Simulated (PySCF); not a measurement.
The numbers are results of B3LYP-D3(BJ)/def2-TZVP in PySCF, not measurements. Isolated molecules, 0 K electronic values unless said otherwise. B3LYP has the VWN-RPA correlation part, as in Gaussian. Excitations are Tamm–Dancoff values on a coarser integration grid. The basis has no diffuse functions, so Rydberg states are missing or too high.

Reference species (SMILES): `ClC1=C[SiH2]C=C1` (neutral, multiplicity 1).

HOMO: -6.79 eV
T1 excitation (TDA): 2.75 eV
S1 excitation (TDA): 4.54 eV
S1–T1 gap (TDA): 1.79 eV

Changed species: `ClC1=CC=C[SiH2]1`.

Q: Predict the effect on the HOMO, T1 excitation (TDA), S1 excitation (TDA) and S1–T1 gap (TDA).

A: the HOMO increases by 0.29 eV, to -6.50 eV; the T1 excitation (TDA) decreases by 0.24 eV, to 2.51 eV; the S1 excitation (TDA) falls by 0.27 eV, to 4.27 eV; the S1–T1 gap (TDA) falls by 0.03 eV, to 1.76 eV.
